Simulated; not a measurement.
Two isomers of C2H8FNSi: A = `C[Si](C)(N)F`, B = `C[SiH2]NCF`.

Isolated molecules relaxed with PBE0-D4/def2-TZVP; ΔE leaves out vibrations. CBS: MP2 limit from def2 TZ/QZ plus the TZ coupled-cluster correction, frozen cores. Functionals use def2-TZVPP. B3LYP here is the variant with VWN-RPA as its local correlation; programs differ in this. One conformer a species, not always the lowest.

**Question.** Which isomer does CCSD(T)/CBS put lower? Give the gap. (An estimate is asked.)

**Answer.** Computed: A, by 301.5 kJ/mol.

**Question.** Give E(B) − E(A) in kJ/mol with B2PLYP, CCSD/def2-TZVPP, ωB97M-V, B3LYP-D4, CCSD(T)/def2-TZVPP, MP2/def2-TZVPP, r2SCAN-D4. (An estimate is asked.)

**Answer.** The calculation gave: B2PLYP 293.8, CCSD/def2-TZVPP 295.3, ωB97M-V 295.6, B3LYP-D4 288.0, CCSD(T)/def2-TZVPP 293.9, MP2/def2-TZVPP 305.5, r2SCAN-D4 296.4. None reverses the order clearly.

Largest T1 diagnostic: 0.011.

From PBE to PBE0 (25 % exact exchange), in def2-TZVPP and without D4, E(B) − E(A) moves by +8.4 kJ/mol. In def2-TZVPP, CCSD(T) changes the Hartree–Fock value by +4.5 kJ/mol (the triples alone add −1.4 kJ/mol) and MP2 changes it by +16.1 kJ/mol.

Wall-clock times of runs on species here (13 atoms): PBE0-D4/def2-TZVPP single point (2 runs), 2.6 to 3.6 s each; CCSD(T)/def2-TZVPP single point (2 runs), 2.1 to 4.9 min each. They ran on 4 threads of Arm Neoverse V1 or Intel Xeon at 2.8 GHz. The hosts were shared, so the times are rough. The program was a development build.
